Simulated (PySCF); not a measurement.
CHAlFNO, singlet, geometry from GFN2-xTB (such geometries of metal compounds can be far from the true shape).

The PySCF input:
```python
from pyscf import gto, scf, dft, solvent

mol = gto.M(
    atom='''
Al   -0.14510101   -0.59537153   -1.10923424
F    -1.72944009   -0.77278309   -1.49674062
H     0.89383267   -1.12457273   -2.05201143
N     0.36054227    0.20889767    0.40064286
C     0.77511494    0.73560840    1.39253591
O     1.17286947    1.24293955    2.34787583
''',
    basis='cc-pvdz',
    verbose=4,
)

mf = dft.RKS(mol)
mf.xc = 'pbe'
mf = mf.PCM()
mf.with_solvent.method = 'IEF-PCM'
mf.with_solvent.eps = 4.7113
mf.with_solvent.vdw_scale = 1.0
mf.kernel()
```

What dipole moment does PBE/cc-pVDZ, IEF-PCM(chloroform) (PySCF) give?

1.67 D

Estimate the HOMO energy that PBE/cc-pVDZ, IEF-PCM(chloroform) returns for this input.

-6.89 eV

Give the Mulliken (on the basis functions themselves) charges in atom order at the level PBE/cc-pVDZ, IEF-PCM(chloroform).

Al1 0.75, F2 -0.38, H3 -0.11, N4 -0.27, C5 0.17, O6 -0.15

What HOMO-LUMO gap does PBE/cc-pVDZ, IEF-PCM(chloroform) give?

5.73 eV

What is the computed nuclear repulsion energy (PBE/cc-pVDZ, IEF-PCM(chloroform))?

179.8355 Eh

Roughly what does it cost on one core?

very roughly 11 core-seconds.
